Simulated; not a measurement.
Values are calculated unless marked as measured or tabulated.
All-electron atom: Tm3+ in [Xe] 4f12.

Level of theory: scalar-relativistic Kohn-Sham, r2SCAN, spin-unpolarised, spherical densities, finite nucleus; meta-GGA in the generalised Kohn-Sham scheme; Fermi nuclear charge, rms radius 5.2256 fm (a radial shooting solver on a logarithmic mesh with Libxc functionals).

Energy parts (eV):
part                      energy
total                 -369143.38
kinetic                401180.78
electron-nucleus      -905095.16
Hartree                142515.06
exchange-correlation    -7744.06

Orbitals (lengths in bohr, moments of r in powers of bohr; r(max) is where P^2 peaks):
orbital  occ.  eigenvalue (eV)      <r>   r(max)
1s          2        -59392.39  0.02001  0.01261
2s          2        -10072.06  0.08486  0.07186
2p          6        -8893.910  0.07542  0.05855
3s          2        -2299.058   0.2207   0.2030
3p          6        -1940.521   0.2201   0.2000
3d         10        -1497.426   0.1999   0.1635
4s          2        -484.8327   0.4977   0.4644
4p          6        -366.3718   0.5278   0.4855
4d         10        -208.2958   0.5703   0.5010
5s          2         -85.3840    1.211    1.084
5p          6         -57.1665    1.406    1.231
4f         12         -35.6036   0.7467   0.4938
5d          0         -24.3639    2.027    1.654
6s          0         -22.4884    2.970    2.722

The highest occupied level is 4f at -35.604 eV. For comparison, the ionisation energy in NIST's Atomic Spectra Database is 42.41 eV (semi-empirical). In exact Kohn-Sham theory the highest level is minus the ionisation energy, but local and semilocal functionals leave it too shallow, through self-interaction and a potential that decays too fast; potentials with the right tail come closer. The density falls to 0.001 e/bohr^3 at r = 3.08 bohr. Summed over all electrons, <r^2> = 32.64 bohr^2, which gives a Langevin (diamagnetic) susceptibility term of -25.8 x 10^-6 cm^3/mol.

Beside tabulated values, note that spin-unpolarised runs miss the spin-polarisation part of the exchange energy of open shells.

Cost: the run behind this took 0.16 s on one thread (processor not recorded).
